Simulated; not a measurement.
Reaction (ligand exchange at a B–N bond): `COB(N)Br` + H–F → `COB(F)Br` + NH₃

Program: an electronic-structure code. Geometries: PBE0-D4/def2-TZVP. ΔE: electronic, gas phase. CCSD(T)/CBS is the MP2 limit (def2-TZVPP, def2-QZVPP) plus CCSD(T) − MP2 in def2-TZVPP, frozen cores. This one scheme is used for every species. Functionals use def2-TZVPP. For Br outer-core shells are correlated without core-valence functions, which leaves a few kJ/mol of doubt a bond. Scalar relativity is left out up to krypton. One conformer a species, not always the lowest.

`COB(N)Br`:

Z-matrix (Å, degrees):
```
C
O 1 1.411
H 1 1.090 2 107.3
H 1 1.093 2 111.2 3 119.4
H 1 1.093 2 111.2 3 -119.4
B 2 1.351 1 124.4 3 -179.4
Br 6 1.955 2 121.4 1 0.1
N 6 1.394 2 120.5 1 -179.9
H 8 1.003 6 123.0 2 -180.0
H 8 1.005 6 121.5 2 0.0
```

H–F:

Z-matrix (Å, degrees):
```
F
H 1 0.920
```

`COB(F)Br`:

Z-matrix (Å, degrees):
```
C
O 1 1.414
H 1 1.091 2 111.6
H 1 1.090 2 108.1 3 120.8
H 1 1.091 2 108.6 3 -120.9
B 2 1.330 1 126.9 3 7.7
Br 6 1.931 2 124.2 1 -0.4
F 6 1.318 2 118.6 1 179.7
```

NH₃:

Cartesian coordinates in Å:
```
N -0.186 0.199 0.072
H 0.766 0.545 0.099
H -0.230 -0.598 0.695
H -0.350 -0.147 -0.866
```

Problem. Is it downhill or uphill in electronic energy at CCSD(T)/CBS, and by how much? (An estimate is asked.)

Solution. Computed: Downhill: ΔE = -5.8 kcal/mol.

Problem. What do these levels give: r2SCAN-D4, PBE0-D4, ωB97M-V, B2PLYP, CCSD/def2-TZVPP, MP2/CBS(def2)? (An estimate is asked.)

Solution. The calculation gave: r2SCAN-D4 -7.8, PBE0-D4 -6.0, ωB97M-V -7.0, B2PLYP -7.7, CCSD/def2-TZVPP -6.9, MP2/CBS(def2) -4.6 kcal/mol.

Largest T1 diagnostic among the species: 0.011.

In def2-TZVPP, CCSD(T) changes the Hartree–Fock value by +2.6 kcal/mol (the triples alone add +0.2 kcal/mol) and MP2 changes it by +3.8 kcal/mol. The D4 term adds +1.3 kcal/mol with B3LYP and +0.7 kcal/mol with PBE0; it sums over pairs of atoms, weighted by their polarisabilities, and B3LYP, whose exchange is more repulsive, gets the larger term.

B3LYP here is the variant with VWN-RPA as its local correlation; programs differ in this.

Wall-clock times of runs on species here (2 to 10 atoms): B97M-V/def2-TZVPP single point (3 runs), 0.45 to 7.5 s each on 2 to 4 threads; r2SCAN-D4/def2-TZVPP single point (4 runs), 0.5 to 7.5 s each on 2 to 4 threads; wB97M-V/def2-TZVPP single point (4 runs), 0.55 to 15 s each on 2 to 4 threads; MP2/def2-QZVPP single point (2 runs), 3.5 to 24 s each on 2 to 4 threads, plus one NVIDIA H100 GPU for one of the runs. They ran on AMD EPYC 7R13 or Arm Neoverse V1 (where recorded). Some hosts and some GPUs were shared with other jobs. The program was a development build.
